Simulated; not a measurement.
Hf II, 71 electrons, occupied as [Xe] 4f14 5d1 6s2 (the NIST ground configuration).

All-electron calculation, Dirac Kohn-Sham, PBE, spin-unpolarised, spherical densities, finite nucleus; open shells fill j = l - 1/2 first; Fermi nuclear charge, rms radius 5.347 fm. Program: a radial shooting solver on a logarithmic mesh with Libxc functionals.

Energy parts (hartree):
total: -15095.3846
kinetic: 16879.1712
electron-nucleus: -37565.2347
Hartree: 5900.0717
exchange-correlation: -309.3928

Orbitals (lengths in bohr, moments of r in powers of bohr; <r^-3> diverges for s and p1/2; r(90%) holds 90 % of the orbital's charge):
| orbital | occ. | eigenvalue (hartree) | <r^2> | r(90%) | <r^-3> | small-component weight |
|---|---|---|---|---|---|---|
| 1s1/2 | 2 | -2395.593 | 0.0004952 | 0.0345 | - | 7.33e-02 |
| 2s1/2 | 2 | -409.7274 | 0.007584 | 0.125 | - | 1.65e-02 |
| 2p1/2 | 2 | -391.4070 | 0.005433 | 0.110 | - | 1.66e-02 |
| 2p3/2 | 4 | -347.6094 | 0.006639 | 0.120 | 14850 | 1.51e-02 |
| 3s1/2 | 2 | -93.61191 | 0.04968 | 0.306 | - | 5.41e-03 |
| 3p1/2 | 2 | -85.47298 | 0.04570 | 0.298 | - | 5.35e-03 |
| 3p3/2 | 4 | -76.08696 | 0.05237 | 0.318 | 3320 | 4.92e-03 |
| 3d3/2 | 4 | -62.28528 | 0.04080 | 0.290 | 571.2 | 4.80e-03 |
| 3d5/2 | 6 | -60.23810 | 0.04263 | 0.296 | 490.5 | 4.68e-03 |
| 4s1/2 | 2 | -19.12636 | 0.2478 | 0.673 | - | 1.76e-03 |
| 4p1/2 | 2 | -15.78889 | 0.2567 | 0.691 | - | 1.68e-03 |
| 4p3/2 | 4 | -13.64148 | 0.2932 | 0.739 | 759.6 | 1.51e-03 |
| 4d3/2 | 4 | -8.15105 | 0.3245 | 0.794 | 113.4 | 1.32e-03 |
| 4d5/2 | 6 | -7.75782 | 0.3386 | 0.812 | 95.38 | 1.27e-03 |
| 4f5/2 | 6 | -0.98933 | 0.5783 | 1.13 | 16.00 | 8.45e-04 |
| 4f7/2 | 8 | -0.92519 | 0.6023 | 1.16 | 15.23 | 8.24e-04 |
| 5s1/2 | 2 | -2.79304 | 1.446 | 1.63 | - | 3.72e-04 |
| 5p1/2 | 2 | -1.84561 | 1.804 | 1.85 | - | 2.99e-04 |
| 5p3/2 | 4 | -1.55698 | 2.124 | 2.01 | 99.99 | 2.57e-04 |
| 5d3/2 | 1 | -0.40206 | 5.442 | 3.38 | 6.201 | 1.06e-04 |
| 5d5/2 | 0 | -0.38139 | 5.827 | 3.50 | 5.027 | 9.90e-05 |
| 6s1/2 | 2 | -0.43393 | 10.96 | 4.53 | - | 5.09e-05 |

The highest occupied level is 5d3/2 at -10.941 eV. The density falls to 0.001 e/bohr^3 at r = 4.58 bohr. Summed over all electrons, <r^2> = 57.03 bohr^2, which gives a Langevin (diamagnetic) susceptibility term of -45.2 x 10^-6 cm^3/mol. For comparison, the ionisation energy in NIST's Atomic Spectra Database is 14.61 eV (theoretical). In exact Kohn-Sham theory the highest level is minus the ionisation energy, but local and semilocal functionals leave it too shallow, through self-interaction and a potential that decays too fast; potentials with the right tail come closer.

Beside tabulated values, note that spin-unpolarised runs miss the spin-polarisation part of the exchange energy of open shells.

The calculation behind this took 0.14 s (wall time) on one thread (processor not recorded).
